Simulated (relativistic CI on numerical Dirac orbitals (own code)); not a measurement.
## What each ingredient does to the levels of Fm

Base calculation: Dirac-Coulomb-Breit CI, separate exchange-only KLI orbitals for each configuration, a model potential for QED, valence Slater integrals scaled by 0.85, P86 correlation energy added to each configuration.

Configuration list (outside the closed core [Rn]): 5f¹²7s², 5f¹²7s7p, 5f¹²7s7d, 5f¹²7s6d, 5f¹³7s, 5f¹²7s8s, 5f¹¹7s²6d, 5f¹³7p, 5f¹²7s8p, 5f¹²6d7p, 5f¹²7s9s, 5f¹¹7s²7p, 5f¹⁴, 5f¹²7s9p. Double excitations out of closed p, d and f shells are left out; levels of such configurations are missing from the list, as are those of other unlisted configurations, and high levels can miss mixing partners.

The lowest level and the first level of each name with at least 55 % of one term (blank where a level has no safe partner in the second run):

```
          Level  Base (cm⁻¹)  Shift (cm⁻¹)
    5f¹²7s² ³H6          0.0           0.0
    5f¹²7s² ³F4       3299.3         +46.8
 5f¹¹7s²6d ⁵G°6      11694.8        -235.3
 5f¹¹7s²6d ⁵H°7      12740.1        -228.9
  5f¹²7s7p ⁵G°6      12834.7        +348.1
    5f¹²7s² ³H5      13183.4         +10.5
5f¹¹7s²6d ⁵L°10      14734.0        -263.0
  5f¹¹7s²7p ⁵H7      14964.8        -207.7
 5f¹¹7s²6d ⁵K°9      16019.8        -263.0
  5f¹²7s7p ⁵I°8      17474.1        +263.0
    5f¹²7s² ³F3      17581.2        +116.4
  5f¹²7s7p ⁵H°7      18373.9        +125.1
   5f¹²7s6d ⁵F5      19338.7        -195.9
   5f¹²7s6d ⁵K9      20769.9        -229.4
   5f¹²7s6d ⁵G6      21150.6        -182.7
  5f¹¹7s²7p ⁵K9      21784.4        -272.2
  5f¹¹7s²7p ³H6      22102.6        -177.8
   5f¹²7s6d ⁵H7      22725.5        -232.7
   5f¹²7s6d ⁵I8      22801.5        -404.2
  5f¹²7s7p ³I°7      23164.7
```

Correlation outside the listed configurations is missing or only estimated: errors of thousands of cm⁻¹ between configurations and terms are usual at this charge. Rates and lifetimes follow the computed energies and can be off by large factors. The fine structure of a lone outer electron comes out too small, for d and f at times inverted, and misplaced configurations move strength between like terms.

(1) One thing was changed in a second run, which moved the levels as shown. Which?
A. Breit term removed
B. QED terms removed
C. self-excluded LDA correlation estimate
D. configuration mixing switched off
E. Slater integrals left unscaled

Answers

(1) D. Configuration mixing switched off. Without mixing, levels that were pushed by configurations of the same parity and J return to their single-configuration places.

LS names give the leading component of a level, which can be under half, so a name can repeat, a term be missing and a line seem to break the LS rules.

Two timed runs behind this needed 3.1 s of wall time each, on one thread of Arm Neoverse V2. The hosts were shared, so the times are rough.
